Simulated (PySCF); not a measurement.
[Cr(NCSe)4]2-: Cr(II) (d4), charge -2. The structure is a PBE0-D3(BJ)/def2-SVP, IEF-PCM water geometry optimised for multiplicity 5; coordination square planar, point group Cs, metal–donor distances 2.01 Å.

```
13

Cr    0.000    0.000    0.000
N     2.011    0.000    0.091
C     3.183    0.000    0.201
Se    4.946    0.000    0.366
N    -2.009    0.000    0.091
C    -3.180    0.000    0.206
Se   -4.942    0.000    0.382
N     0.003    2.010   -0.096
C     0.013    3.180   -0.219
Se    0.030    4.940   -0.410
N     0.003   -2.010   -0.096
C     0.013   -3.180   -0.219
Se    0.030   -4.940   -0.410
```

Method (PySCF 2.14, density fitting): CASSCF(4,5) with orbitals averaged over all microstates of the shell, strongly contracted NEVPT2 on the averaged canonical orbitals; basis x2c-TZVPall on the metal, x2c-SVPall elsewhere; spin-free X2C; IEF-PCM water; spin-orbit coupling by state interaction with the mean-field operator over all roots.

Problem. Which term lies lowest, and with what spin?

Solution. 5A' (S = 2, orbital degeneracy 1), orbital occupations from the lowest 1.0 1.0 1.0 1.0 0.0, by NEVPT2.

Problem. Where do the spin-allowed transitions within the shell lie?

Solution. By NEVPT2: 5A'' at 19996 cm⁻¹ (500 nm); 5A'' at 22876 cm⁻¹ (437 nm); 5A' at 22880 cm⁻¹ (437 nm); 5A' at 24003 cm⁻¹ (417 nm). The strongest, at 24003 cm⁻¹, has f = 9.6e-05.

Problem. Which is the lowest state of another spin?

Solution. 3A' at 18044 cm⁻¹ by NEVPT2; CASSCF alone puts it at 19488 cm⁻¹ above the same ground state.

Problem. What ligand-field parameters describe the result?

Solution. At CASSCF level (the NEVPT2 levels don't fit a ligand-field model well): orbital energies 0, 841, 845, 3721, 21410 cm⁻¹; B = 934 cm⁻¹; C = 3539 cm⁻¹; B over its free-ion value at the same level 0.899; rms of the fit 357 cm⁻¹; ζ = 228 cm⁻¹ (free ion 239).

Problem. What are the magnetic parameters?

Solution. The ground multiplet follows a spin Hamiltonian with S = 2, g = 1.982, 1.998, 1.998, D = -1.48 cm⁻¹, E/|D| = 0.00 (spin-orbit part alone); the lowest levels hold 100 % of the spin-free ground state. μeff is 4.89 μB at 300 K and 4.85 μB at 10 K; the spin-only value is 4.90 μB.

NEVPT2 lifts 5A'' from 16395 to 19996 cm⁻¹; on the d shell alone such lifts tend to overshoot. Gaps between spin states lean to high spin in this active space. The geometry optimisation stopped short of its thresholds.

The job took 2.4 min on one thread of Intel Xeon Platinum 8488C (shared host), with 288 basis functions and a peak of 1.6 GiB, launched as `OMP_NUM_THREADS=1 python lf_run.py task.json out`.
